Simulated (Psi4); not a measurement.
OPb (SMILES [O]=[Pb]), singlet, at a GFN2-xTB geometry (such geometries of metal compounds can be far from the true shape) (core potentials on Pb), with bond 2-1 at 1.3 times its length.

Psi4 was given this input:
```
memory 2 GB

molecule mol {
0 1
  Pb   -0.000000   -0.000000   -0.170633
  O     0.000000    0.000000    2.324881
}

set basis def2-svp
set reference rks

energy('b3lyp')
print_variables()
```

Q: Estimate the number of basis functions that B3LYP/def2-SVP (Psi4) returns for this input.

A: 40

Q: Estimate the total energy that B3LYP/def2-SVP returns for this input.

A: -267.991250 Ha

Q: Estimate the nuclear repulsion energy that B3LYP/def2-SVP returns for this input.

A: 37.3210 Eh

Q: Predict the dipole moment from B3LYP/def2-SVP.

A: 5.87 D
